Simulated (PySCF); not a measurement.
C₄H₁₁As.
Z-matrix (Å and degrees, PBE0-D3(BJ)/def2-SVP geometry), rows numbered from 1:
```
C 
C   1  1.5212
C   2  1.5234  1  114.10
As  3  1.9830  2  113.86  1    64.46
C   4  1.9685  3   96.74  2   178.85
H   1  1.1004  2  111.38  3   176.96
H   1  1.1021  2  111.26  3    56.81
H   1  1.1019  2  111.63  3   -63.11
H   2  1.1043  1  109.28  3  -121.91
H   2  1.1041  1  109.45  3   122.81
H   3  1.1023  2  111.12  1   -59.43
H   3  1.1024  2  110.19  1  -177.81
H   4  1.5284  3   96.36  2   -85.26
H   5  1.0991  4  112.30  3    45.16
H   5  1.0993  4  109.32  3   166.50
H   5  1.0997  4  108.72  3   -75.68
```

The closed-shell ground state was solved at several levels (PySCF, density fitting, gas phase). Relativistic effects, spin–orbit coupling among them, are left out although an element past zinc is present.

```
            level  basis functions  total energy (Eh)  HOMO (eV)  LUMO (eV)  gap (eV)  dipole (D)
    PBE/def2-SVPD              206         -2393.9662      -5.65      -0.32      5.33        1.09
  B3LYP/def2-SVPD              206         -2394.5849      -6.55       0.15      6.70        1.05
    PBE0/pcSseg-1              164         -2394.1900      -6.75       0.77      7.52        1.11
     HF/def2-SVPD              206         -2391.6843      -9.17       2.68     11.85        1.22
LC-wPBE/def2-SVPD              206         -2394.1462      -9.30       2.30     11.60        1.16
      PBE0/6-31G*              110         -2394.1513      -6.58       1.17      7.75        1.34
   PBE0/def2-TZVP              238         -2394.5039      -6.70       0.66      7.36        1.11
```

**Question.** What might BHandHLYP/def2-SVPD (206 basis functions) give for the same quantities?

**Answer.** Total energy -2394.4083 Eh, HOMO -7.71 eV, LUMO 1.02 eV, gap 8.73 eV, dipole 1.09 D.

**Question.** Over all these levels, which gives the widest orbital gap and which the narrowest?

**Answer.** HF/def2-SVPD (Hartree–Fock, all exact exchange) has the widest, 11.85 eV, and PBE/def2-SVPD (GGA) the narrowest, 5.33 eV. The two share the basis. From the narrowest to the widest the HOMO moves by -3.52 eV and the LUMO by +3.00 eV.

**Question.** How much does the basis alone move the frontier levels among the 3 PBE0 rows?

**Answer.** The HOMO by 0.17 eV and the LUMO by 0.51 eV. By rising basis size (HOMO, LUMO in eV): 6-31G* -6.58, 1.17; pcSseg-1 -6.75, 0.77; def2-TZVP -6.70, 0.66.

**Question.** In the def2-SVPD basis, how does the gap go with the fixed share of exact exchange?

**Answer.** PBE (0 %) 5.33 eV; B3LYP (20 %) 6.70 eV; BHandHLYP (50 %) 8.73 eV; HF (100 %) 11.85 eV. Each rise in the share widens the gap here.

**Question.** How far do the dipole and the HOMO energy spread over the levels?

**Answer.** The dipole runs from 1.05 to 1.34 D (mean 1.15 D) and the HOMO from -9.30 to -5.65 eV.

One conformer stands for the species.

Time and hardware: 8 timed runs behind this (inputs of 16 atoms) took 13 to 88 s of wall time each (median 53 s), on one thread of Arm Neoverse V1 (where recorded). For example: PBE0/pcSseg-1 NMR shielding, 13 s; TDDFT PBE0/6-31G*, 15 s; TDDFT PBE0/def2-TZVP, 48 s; TDDFT B3LYP/def2-SVPD, 57 s; TDDFT PBE/def2-SVPD, 69 s; TDDFT LC-wPBE/def2-SVPD, 88 s. This isn't a like-for-like benchmark. Some hosts were shared with other jobs.
